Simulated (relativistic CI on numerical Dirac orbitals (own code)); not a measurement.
# Slater and spin-orbit integrals, Bh⁵⁹⁺

Computed by Dirac-Coulomb-Breit CI, orbitals from a KLI potential per configuration, a model potential for QED, unscaled Slater integrals (own radial code, finite nucleus).

Slater integrals F^k, G^k are unscaled and averaged over j, outside the closed core [Ar] 3d10; ζ comes from projecting the Hamiltonian with its Breit term on Σ l·s of the shell.

- 4s²4p⁶4d¹⁰4f²: F^2(4f,4f) = 450920, F^4(4f,4f) = 296680, F^6(4f,4f) = 217890, ζ(4f) = 82114 cm⁻¹; <r>(4f) = 0.2376, <r^2>(4f) = 0.06387 (bohr units).
- 4s²4p⁶4d⁹4f³: ζ(4d) = 372190, F^2(4f,4f) = 450340, F^4(4f,4f) = 296280, F^6(4f,4f) = 217590, F^2(4d,4f) = 388460, F^4(4d,4f) = 251470, G^1(4d,4f) = 378730, G^3(4d,4f) = 266690, G^5(4d,4f) = 197630, ζ(4f) = 81656 cm⁻¹; <r>(4d) = 0.2589, <r^2>(4d) = 0.07684, <r>(4f) = 0.2379, <r^2>(4f) = 0.06401 (bohr units).
- 4s²4p⁵4d¹⁰4f³: ζ(4p) = 3.4716e+06, F^2(4f,4f) = 450340, F^4(4f,4f) = 296280, F^6(4f,4f) = 217590, F^2(4p,4f) = 397030, G^2(4p,4f) = 306820, G^4(4p,4f) = 227000, ζ(4f) = 81461 cm⁻¹; <r>(4p) = 0.2545, <r^2>(4p) = 0.07393, <r>(4f) = 0.2379, <r^2>(4f) = 0.06401 (bohr units).

Averages of the first 10 configurations, taken without configuration mixing, which lowers the lowest level and can move excited configurations by several eV; other configurations of the list can lie among them:

```csv
Configuration,Parity,States,Average energy above the lowest level (eV)
4s²4p⁶4d¹⁰4f²,even,91,46.1
4s²4p⁶4d⁹4f³,odd,3640,496.0
4s²4p⁵4d¹⁰4f³,even,2184,1120.1
4s²4p⁶4d¹⁰4f5s,odd,28,727.1
4s²4p⁶4d¹⁰4f5p,even,84,1008.2
4s²4p⁶4d¹⁰5s²,even,1,1427.6
4s4p⁶4d¹⁰4f³,odd,728,1774.0
4s²4p⁶4d⁹4f²5s,even,1820,1171.7
4s²4p⁶4d¹⁰5s5p,odd,12,1703.9
4s²4p⁶4d¹⁰4f5d,odd,140,1280.6
```

Cost: the calculation behind this took 1.9 s of wall time on one thread (processor not recorded).
